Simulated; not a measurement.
Reactions of `O=[CH][GeH2][AlH2]`.

Calculated with an electronic-structure code (gas phase, PBE0-D4/def2-TZVP geometries, no zero-point term in ΔE). CBS: MP2 limit from def2 TZ/QZ plus the TZ coupled-cluster correction, frozen cores. This one scheme is used for every species. Double bonds are as drawn, so ΔE can hold a change between cis and trans. Functionals use def2-TZVPP. For Ge outer-core shells are correlated without core-valence functions, which leaves a few kJ/mol of doubt a bond. Scalar relativity is left out up to krypton. One conformer a species, not always the lowest. Close contacts that the SMILES don't draw, and that count in the energies: Cl···Al 2.60 Å in `O[B]([AlH2])CCl`.

```tsv
reaction	CCSD(T)/CBS(def2) (kJ/mol)
`O=[CH][GeH2][AlH2]` + `c1ccsc1` → `[AlH2][GeH3]` + `O=Cc1cccs1`	-32
`O=[CH][GeH2][AlH2]` + `BS` → `BSC=O` + `[AlH2][GeH3]`	-17
`O=[CH][GeH2][AlH2]` + `C/C=C/N` → `C/C=C\[NH][AlH2]` + `O=[CH][GeH3]`	-73
`O=[CH][GeH2][AlH2]` + `NC(O)(F)F` → `O[C](F)(F)[AlH2]` + `[NH2][GeH2][CH]=O`	33
`O=[CH][GeH2][AlH2]` + `OB(Cl)CCl` → `O[B]([AlH2])CCl` + `O=[CH][GeH2][Cl]`	?
`O=[CH][GeH2][AlH2]` + `OC(F)(F)F` → `O=COC(F)(F)F` + `[AlH2][GeH3]`	-15
`O=[CH][GeH2][AlH2]` + `O/C=N/[SiH3]` → `[AlH2][O]/C=N\[SiH3]` + `O=[CH][GeH3]`	-86
`O=[CH][GeH2][AlH2]` + `CO[SiH3]` → `CO[SiH2][AlH2]` + `O=[CH][GeH3]`	41
`O=[CH][GeH2][AlH2]` + `N[SiH3]` → `[AlH2][NH][SiH3]` + `O=[CH][GeH3]`	?
`O=[CH][GeH2][AlH2]` + `B[CH2][GeH2][CH3]` → `[CH3][GeH2][CH2][AlH2]` + `[BH2][GeH2][CH]=O`	?
```

Fill in the missing values. (An estimate is asked.)

Computed: `O=[CH][GeH2][AlH2]` + `OB(Cl)CCl` → `O[B]([AlH2])CCl` + `O=[CH][GeH2][Cl]`: +79.9 kJ/mol; `O=[CH][GeH2][AlH2]` + `N[SiH3]` → `[AlH2][NH][SiH3]` + `O=[CH][GeH3]`: -76.7 kJ/mol; `O=[CH][GeH2][AlH2]` + `B[CH2][GeH2][CH3]` → `[CH3][GeH2][CH2][AlH2]` + `[BH2][GeH2][CH]=O`: +57.1 kJ/mol.

Largest T1 diagnostic: 0.018, for `BSC=O`.

Wall times of runs on species here (5 to 13 atoms): PBE0-D4/def2-TZVPP single point (26 runs), 0.55 to 5.5 s each; PBE0-D4/def2-TZVP relaxation (26 runs), 3.8 s to 3.3 min each; CCSD(T)/def2-TZVPP single point (26 runs), 1.5 s to 9.1 min each; PBE0-D4/def2-TZVP vibrational analysis (20 runs), 8 s to 3.5 min each. They ran on 2 to 4 threads of various AMD EPYC, Arm Neoverse and Intel Xeon processors (where recorded). Some hosts were shared, so the times are rough. The program was a development build.
